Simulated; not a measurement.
Program: an electronic-structure code.

input.yaml

```yaml
crystal:
  lattice:
    - [5.048742, 0.0, 0.0]
    - [0.0, 10.097485, 0.0]
    - [0.0, 0.0, 15.1647]
  atoms:
    - { symbol: H, position: [0.4277868, 0.0, 0.0659426] }
    - { symbol: H, position: [0.0722132, 0.0, 0.0659426] }
    - { symbol: H, position: [0.9277868, 0.0, 0.0659426] }
    - { symbol: H, position: [0.5722132, 0.0, 0.0659426] }
    - { symbol: H, position: [0.4277868, 0.25, 0.0659426] }
    - { symbol: H, position: [0.0722132, 0.25, 0.0659426] }
    - { symbol: H, position: [0.9277868, 0.25, 0.0659426] }
    - { symbol: H, position: [0.5722132, 0.25, 0.0659426] }
    - { symbol: H, position: [0.4277868, 0.5, 0.0659426] }
    - { symbol: H, position: [0.0722132, 0.5, 0.0659426] }
    - { symbol: H, position: [0.9277868, 0.5, 0.0659426] }
    - { symbol: H, position: [0.5722132, 0.5, 0.0659426] }
    - { symbol: H, position: [0.4277868, 0.75, 0.0659426] }
    - { symbol: H, position: [0.0722132, 0.75, 0.0659426] }
    - { symbol: H, position: [0.9277868, 0.75, 0.0659426] }
    - { symbol: H, position: [0.5722132, 0.75, 0.0659426] }
    - { symbol: C, position: [0.25, 0.0, 0.1077964] }
    - { symbol: C, position: [0.75, 0.0, 0.1077964] }
    - { symbol: C, position: [0.25, 0.25, 0.1077964] }
    - { symbol: C, position: [0.75, 0.25, 0.1077964] }
    - { symbol: C, position: [0.25, 0.5, 0.1077964] }
    - { symbol: C, position: [0.75, 0.5, 0.1077964] }
    - { symbol: C, position: [0.25, 0.75, 0.1077964] }
    - { symbol: C, position: [0.75, 0.75, 0.1077964] }
    - { symbol: C, position: [0.25, 0.125, 0.1666502] }
    - { symbol: C, position: [0.75, 0.125, 0.1666502] }
    - { symbol: C, position: [0.25, 0.375, 0.1666502] }
    - { symbol: C, position: [0.75, 0.375, 0.1666502] }
    - { symbol: C, position: [0.25, 0.625, 0.1666502] }
    - { symbol: C, position: [0.75, 0.625, 0.1666502] }
    - { symbol: C, position: [0.25, 0.875, 0.1666502] }
    - { symbol: C, position: [0.75, 0.875, 0.1666502] }
    - { symbol: C, position: [0.00498173, 0.12629498, 0.22094206] }
    - { symbol: C, position: [0.49504259, 0.1262902, 0.22095324] }
    - { symbol: C, position: [0.00013395, 0.37447465, 0.23311256] }
    - { symbol: C, position: [0.49992272, 0.37449341, 0.23308787] }
    - { symbol: C, position: [2.463e-05, 0.6248354, 0.21942139] }
    - { symbol: C, position: [0.49995971, 0.62483571, 0.21942413] }
    - { symbol: C, position: [-0.00036865, 0.87482352, 0.23132753] }
    - { symbol: C, position: [0.50033387, 0.87483768, 0.23133717] }
    - { symbol: C, position: [0.0034127, 0.00717586, 0.28709037] }
    - { symbol: C, position: [0.49658272, 0.0071958, 0.28708454] }
    - { symbol: C, position: [-0.00179025, 0.24277469, 0.28457914] }
    - { symbol: C, position: [0.50176584, 0.24279991, 0.28457251] }
    - { symbol: C, position: [4.649e-05, 0.50860169, 0.28746183] }
    - { symbol: C, position: [0.49988671, 0.5085991, 0.28744879] }
    - { symbol: C, position: [7.213e-05, 0.74149944, 0.28656706] }
    - { symbol: C, position: [0.49990398, 0.74150606, 0.28656798] }
    - { symbol: C, position: [0.24999889, 0.04390732, 0.3358384], spin: 0.32 }
    - { symbol: C, position: [0.74999734, 0.05691973, 0.33020784] }
    - { symbol: C, position: [0.24991852, 0.20385913, 0.35006913] }
    - { symbol: C, position: [0.74998785, 0.19374205, 0.3299688] }
    - { symbol: C, position: [0.24996312, 0.55702618, 0.33176068] }
    - { symbol: C, position: [0.74997367, 0.55718823, 0.33172142] }
    - { symbol: C, position: [0.24997764, 0.69394584, 0.33160322] }
    - { symbol: C, position: [0.74997657, 0.69379156, 0.33137012] }
    - { symbol: O, position: [0.24978858, 0.25834929, 0.42491996] }
magnetization:
  spin_polarized: true
basis:
  ecutwfc: 420.0
kpoints:
  mp_grid: { grid: [2, 1, 1] }
hamiltonian:
  xc: pbesol
  pseudopotentials: { kind: paw, paw: { folder: soft_1 } }
scf:
  occupations: { method: fermi_dirac, width: 0.05 }
  lower_state_search: "off"
  max_iter: 60
neb:
  images: 3
  f_tol: 0.05
  max_iterations: 8
  order_check: false
  spring: 0.05
  optimiser: fire
  constraints:
    - { sites: [0, 1, 2, 3, 4, 5, 6, 7, 8, 9, 10, 11, 12, 13, 14, 15, 16, 17, 18, 19, 20, 21, 22, 23, 24, 25, 26, 27, 28, 29, 30, 31] }
  final_atoms:
    - { symbol: H, position: [0.4277868, 0.0, 0.0659426] }
    - { symbol: H, position: [0.0722132, 0.0, 0.0659426] }
    - { symbol: H, position: [0.9277868, 0.0, 0.0659426] }
    - { symbol: H, position: [0.5722132, 0.0, 0.0659426] }
    - { symbol: H, position: [0.4277868, 0.25, 0.0659426] }
    - { symbol: H, position: [0.0722132, 0.25, 0.0659426] }
    - { symbol: H, position: [0.9277868, 0.25, 0.0659426] }
    - { symbol: H, position: [0.5722132, 0.25, 0.0659426] }
    - { symbol: H, position: [0.4277868, 0.5, 0.0659426] }
    - { symbol: H, position: [0.0722132, 0.5, 0.0659426] }
    - { symbol: H, position: [0.9277868, 0.5, 0.0659426] }
    - { symbol: H, position: [0.5722132, 0.5, 0.0659426] }
    - { symbol: H, position: [0.4277868, 0.75, 0.0659426] }
    - { symbol: H, position: [0.0722132, 0.75, 0.0659426] }
    - { symbol: H, position: [0.9277868, 0.75, 0.0659426] }
    - { symbol: H, position: [0.5722132, 0.75, 0.0659426] }
    - { symbol: C, position: [0.25, 0.0, 0.1077964] }
    - { symbol: C, position: [0.75, 0.0, 0.1077964] }
    - { symbol: C, position: [0.25, 0.25, 0.1077964] }
    - { symbol: C, position: [0.75, 0.25, 0.1077964] }
    - { symbol: C, position: [0.25, 0.5, 0.1077964] }
    - { symbol: C, position: [0.75, 0.5, 0.1077964] }
    - { symbol: C, position: [0.25, 0.75, 0.1077964] }
    - { symbol: C, position: [0.75, 0.75, 0.1077964] }
    - { symbol: C, position: [0.25, 0.125, 0.1666502] }
    - { symbol: C, position: [0.75, 0.125, 0.1666502] }
    - { symbol: C, position: [0.25, 0.375, 0.1666502] }
    - { symbol: C, position: [0.75, 0.375, 0.1666502] }
    - { symbol: C, position: [0.25, 0.625, 0.1666502] }
    - { symbol: C, position: [0.75, 0.625, 0.1666502] }
    - { symbol: C, position: [0.25, 0.875, 0.1666502] }
    - { symbol: C, position: [0.75, 0.875, 0.1666502] }
    - { symbol: C, position: [0.00498173, 0.12629498, 0.22094206] }
    - { symbol: C, position: [0.49504259, 0.1262902, 0.22095324] }
    - { symbol: C, position: [0.00013395, 0.37447465, 0.23311256] }
    - { symbol: C, position: [0.49992272, 0.37449341, 0.23308787] }
    - { symbol: C, position: [2.463e-05, 0.6248354, 0.21942139] }
    - { symbol: C, position: [0.49995971, 0.62483571, 0.21942413] }
    - { symbol: C, position: [-0.00036865, 0.87482352, 0.23132753] }
    - { symbol: C, position: [0.50033387, 0.87483768, 0.23133717] }
    - { symbol: C, position: [0.0034127, 0.00717586, 0.28709037] }
    - { symbol: C, position: [0.49658272, 0.0071958, 0.28708454] }
    - { symbol: C, position: [-0.00179025, 0.24277469, 0.28457914] }
    - { symbol: C, position: [0.50176584, 0.24279991, 0.28457251] }
    - { symbol: C, position: [4.649e-05, 0.50860169, 0.28746183] }
    - { symbol: C, position: [0.49988671, 0.5085991, 0.28744879] }
    - { symbol: C, position: [7.213e-05, 0.74149944, 0.28656706] }
    - { symbol: C, position: [0.49990398, 0.74150606, 0.28656798] }
    - { symbol: C, position: [0.24999889, 0.04390732, 0.3358384] }
    - { symbol: C, position: [0.74999734, 0.05691973, 0.33020784] }
    - { symbol: C, position: [0.24991852, 0.20385913, 0.35006913] }
    - { symbol: C, position: [0.74998785, 0.19374205, 0.3299688] }
    - { symbol: C, position: [0.24996312, 0.55702618, 0.33176068] }
    - { symbol: C, position: [0.74997367, 0.55718823, 0.33172142] }
    - { symbol: C, position: [0.24997764, 0.69394584, 0.33160322] }
    - { symbol: C, position: [0.74997657, 0.69379156, 0.33137012] }
    - { symbol: O, position: [0.24978858, 0.25834929, 0.42491996] }
```

Launched with:

```bash
$ dft run input.yaml --threads 2 --pin off --max-ram 5120MiB --backend cpu --events-out ev --progress --plain --runs-dir out
```

Question: What does the program answer?

Answer: The program refused the input.

```
Error: invalid value for `neb.final_atoms`: is identical to crystal.atoms — the two endpoints must differ for a path to exist
```

Run time: a run of the PBEsol path search behind this (57 atoms in its input) lasted 0.02 s of wall time on 2 threads of Arm Neoverse V2. The host was shared, and the program was a development build.
